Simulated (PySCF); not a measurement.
C₆ coefficients of unlike pairs at PBE0

Calculated with PySCF 2.14 from the dipole response of each species, C₆(A,B) = (3/π) ∫ α_A(iu) α_B(iu) du, in atomic units, from isotropic polarisabilities. For ions this is the dispersion term alone; charge-induced terms of lower order in 1/R come first.

```csv
species,configuration,basis,relativity,α (bohr³),C₆ (like pair)
Sr⁺,[Kr] 5s1 (2S),def2-TZVPPD with the def2 core potential (28 electrons) (6s4p3d1f),core potential,103.2,930.0
In³⁺,[Kr] 4d10 (1S),def2-TZVPPD with the def2 core potential (28 electrons) (7s5p4d2f),core potential,3.295,13.83
Rn²⁺,[Xe] 4f14 5d10 6s2 6p4 (3P),aug-cc-pwCVTZ-DK3 (11s10p8d5f1g),spin-free X2C,15.29,131.1
P³⁺,[Ne] 3s2 (1S),aug-cc-pVQZ-DK (7s6p4d3f2g),spin-free X2C,6.740,17.01
```

Question: Estimate C₆ for P³⁺ with Rn²⁺.

Answer: The integral gives 46.04. The combination rule 2 C_A C_B / (C_A α_B/α_A + C_B α_A/α_B) gives 46.28 and the geometric mean 47.22.

No spin-orbit coupling is included, so Rn²⁺, close to jj coupling, stand for model states.

The other pairs:

```csv
pair,C₆
"In³⁺, Sr⁺",66.02
"Rn²⁺, In³⁺",39.96
"P³⁺, In³⁺",12.92
"P³⁺, Sr⁺",105.0
"Rn²⁺, Sr⁺",262.3
```
